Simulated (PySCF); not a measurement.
Ligands exchanged one at a time, In Br-C2H5. Isolated molecules, 0 K electronic values unless said otherwise. One relaxed conformer stands for each flexible species; it need not be the lowest. Strings in code marks are SMILES.

Method: PBE-D3(BJ)/def2-TZVP // r2SCAN-D4/def2-SVP (PySCF). All candidates: neutral, multiplicity 1. Excitations are Tamm–Dancoff values on a coarser integration grid. The basis has no diffuse functions, so Rydberg states are missing or too high.

```
Quantity                Value
-------------------  --------
T1 excitation (TDA)   3.82 eV
HOMO                 -5.90 eV
S1 excitation (TDA)   3.97 eV
```

Problem. Name which member has these values.
A. `C[CH2][In]([Br])[CH2]C` (C–C–In–Br torsion 180°, Br–In–C–C torsion -4°)
B. `C[CH2][In]([Br])[Br]` (C–C–In–Br torsion 175°)
C. `[Br][In]([Br])[Br]`

Solution. A, `C[CH2][In]([Br])[CH2]C` (C–C–In–Br torsion 180°, Br–In–C–C torsion -4°). The others give `[Br][In]([Br])[Br]`: 3.35 eV, -7.44 eV, 3.63 eV; `C[CH2][In]([Br])[Br]` (C–C–In–Br torsion 175°): 3.75 eV, -6.75 eV, 4.27 eV
